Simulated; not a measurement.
Reactions of CH₆OSiZn (`C[SiH2][O][ZnH]`).

Computed with an electronic-structure code on PBE0-D4/def2-TZVP structures; ΔE is electronic, products minus reactants. CBS: MP2 limit from def2 TZ/QZ plus the TZ coupled-cluster correction, frozen cores. This one scheme is used for every species, atoms too. No spin–orbit coupling; open shells (•) take unrestricted orbitals. Spin–orbit coupling would lower the free atoms: a little for C, O, Si. Bonds to Br, Ga, Zn are less sure, by a few kJ/mol each and by 10 to 20 or more in all where they break to atoms, as the def2 sets lack core-valence functions. Scalar relativity is left out up to krypton. Each species was taken in one conformer, which may not be the lowest.

(1) Order these by ΔE at CCSD(T)/CBS, lowest first. (An estimate is asked.)
A. `C[SiH2][O][ZnH]` + `[SiH3]C1=C[SiH2]1` → `C[SiH2]C1=C[SiH2]1` + `[SiH3][O][ZnH]`
B. `C[SiH2][O][ZnH]` + `CC(F)[SiH3]` → `C[CH](F)[ZnH]` + `C[SiH2]O[SiH3]`
C. `C[SiH2][O][ZnH]` + `[OH][Ga]([Br])[O][SiH3]` → `C[O][Ga]([Br])[O][SiH3]` + `[SiH3][O][ZnH]`
D. `C[SiH2][O][ZnH]` → C• + 6 H• + O• + Si• + Zn (atom)
E. `C[SiH2][O][ZnH]` + `C=C(F)[SiH2][AlH2]` → `[AlH2][SiH2][ZnH]` + `C=C(F)O[SiH2]C`
F. `C[SiH2][O][ZnH]` → `[SiH3]C[O][ZnH]`
G. `C[SiH2][O][ZnH]` + `[NH2][Zn][CH2]F` → `C[SiH2][Zn][NH2]` + `FC[O][ZnH]`
H. `C[SiH2][O][ZnH]` + `CCCl` → `Cl[CH2][ZnH]` + `CO[SiH2]C`

Largest T1 diagnostic: 0.017, for Zn (atom).

## Answers

(1) B (-0.07 eV), A (+0.04 eV), E (+0.80 eV), G (+0.96 eV), C (+1.13 eV), H (+1.70 eV), F (+2.50 eV), D (+33.83 eV).

Wall-clock times of runs on species here (6 to 13 atoms): PBE0-D4/def2-TZVP relaxation (19 runs), 12 s to 2.9 min each on 2 to 4 threads, plus one NVIDIA H100 GPU for 4 of the runs; PBE0-D4/def2-TZVP vibrational analysis (12 runs), 38 s to 6.1 min each on 2 to 4 threads, plus one NVIDIA H100 GPU for 2 of the runs. They ran on various AMD EPYC, Arm Neoverse and Intel Xeon processors (where recorded). Some hosts and some GPUs were shared, and the program was a development build.
